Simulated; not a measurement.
A set of 12 reactions (group exchange), with CCSD(T)/CBS values in kJ/mol:

```
                                                                      reaction     ΔE
            `OB(O)[Te]C(F)(F)F` + `[SnH4]` → `F[C](F)(F)[SnH3]` + `OB(O)[TeH]`   -3.7
 `CO[SiH](F)[O][GeH3]` + `N#CC(F)(F)F` → `CO[SiH](F)C#N` + `FC(F)(F)[O][GeH3]`   41.3
           `[OH][Ga]([F])[Br]` + `FCC(F)Br` → `[OH][Ga]([Br])[Br]` + `FCC(F)F`  -54.3
                 `C=CCC1BC1` + `B[SiH2][SiH3]` → `C=CB[SiH2][SiH3]` + `CC1BC1`  -61.4
                      `[F][Ga]([SH])[Cl]` + `C#C` → `C#[C][Ga]([F])[Cl]` + H₂S   53.2
                    `C[O][Al]([SH])[Br]` + CH₄ → `[CH3][Al]([SH])[Br]` + CH₃OH  132.4
            `O[CH]([SiH3])[SnH3]` + `BCC#C` → `BC([SiH3])C#C` + `O[CH2][SnH3]`  -20.8
`BN([SiH3])[SiH2]C` + `C=[CH][AlH][F]` → `B[C](=C)[AlH][F]` + `C[SiH2]N[SiH3]`  110.9
        `F[CH](F)[SnH2][SH]` + `C=C(O)CO` → `O[CH2][SnH2][SH]` + `C=C(O)C(F)F`  -17.2
                 `O=C(O)C[SiH2]F` + `COB(F)OC` → `COB(F)[SiH2]F` + `COCC(=O)O`  243.8
                                       `CB(C)O` + GeH₄ → `C[B](C)[GeH3]` + H₂O  144.8
                      `BOC(=C)N` + `[CH3][GaH2]` → `C=[C](N)[GaH][CH3]` + `BO`  -68.8
```

Program: an electronic-structure code. Geometries: PBE0-D4/def2-TZVP. ΔE: electronic, gas phase. CCSD(T)/CBS is the MP2 limit (def2-TZVPP, def2-QZVPP) plus CCSD(T) − MP2 in def2-TZVPP, frozen cores. This one scheme is used for every species. Functionals use def2-TZVPP. B3LYP here is the variant with VWN-RPA as its local correlation; programs differ in this. Elements past krypton have def2 core potentials. For Br, Ga, Ge, Sn, Te outer-core shells are correlated without core-valence functions, which leaves a few kJ/mol of doubt a bond. Scalar relativity is left out up to krypton. One conformer a species, not always the lowest.

Question: Give the mean, mean absolute and largest difference (level minus CCSD(T)/CBS, kJ/mol) for: PBE-D4, r2SCAN-D4, B3LYP-D4, ωB97X-V, ωB97M-V, B2PLYP, r2SCAN, PBE0, B3LYP, SCS-MP2/def2-TZVPP, HF/def2-QZVPP, SCS-MP2/def2-QZVPP, HF/CBS(def2), CCSD/CBS(def2). (An estimate is asked.)

Answer: the program gave:
| level | mean | mean absolute | largest |
| --- | --- | --- | --- |
| PBE-D4 | -1.8 | 6.4 | -24.8 |
| r2SCAN-D4 | 1.4 | 5.1 | 16.0 |
| B3LYP-D4 | 1.7 | 5.0 | 13.3 |
| ωB97X-V | 1.1 | 5.1 | 15.2 |
| ωB97M-V | 1.7 | 4.1 | 12.2 |
| B2PLYP | 1.8 | 4.0 | 14.4 |
| r2SCAN | 1.3 | 5.3 | 16.7 |
| PBE0 | -1.6 | 6.6 | 15.9 |
| B3LYP | 1.2 | 6.2 | 17.0 |
| SCS-MP2/def2-TZVPP | 2.0 | 3.6 | 10.7 |
| HF/def2-QZVPP | 3.3 | 11.4 | 27.4 |
| SCS-MP2/def2-QZVPP | 1.9 | 3.0 | 7.6 |
| HF/CBS(def2) | 3.4 | 11.4 | 27.5 |
| CCSD/CBS(def2) | 0.4 | 1.6 | 3.4 |

The largest T1 diagnostic in the set is 0.014, for `BOC(=C)N` (customary mark 0.02).

CCSD(T)/CBS is a level of theory with its own doubt, and the functionals carry their triple-zeta basis error, so these figures describe this set and don't rank the functionals.

Wall-clock times of runs on species here (3 to 15 atoms): PBE-D4/def2-TZVPP single point (48 runs), 0.2 to 7 s each on 2 to 4 threads, plus one NVIDIA H100 GPU for 4 of the runs; B97M-V/def2-TZVPP single point (33 runs), 0.55 to 18 s each on 2 to 4 threads, plus one NVIDIA H100 GPU for 2 of the runs; wB97M-V/def2-TZVPP single point (48 runs), 0.55 to 22 s each on 2 to 4 threads, plus one NVIDIA H100 GPU for 4 of the runs; PBE0-D4/def2-TZVP vibrational analysis (33 runs), 0.8 s to 4 min each on 2 to 4 threads, plus one NVIDIA H100 GPU for 2 of the runs. They ran on various AMD EPYC, Arm Neoverse and Intel Xeon processors (where recorded). Some hosts and some GPUs were shared with other jobs. The program was a development build.
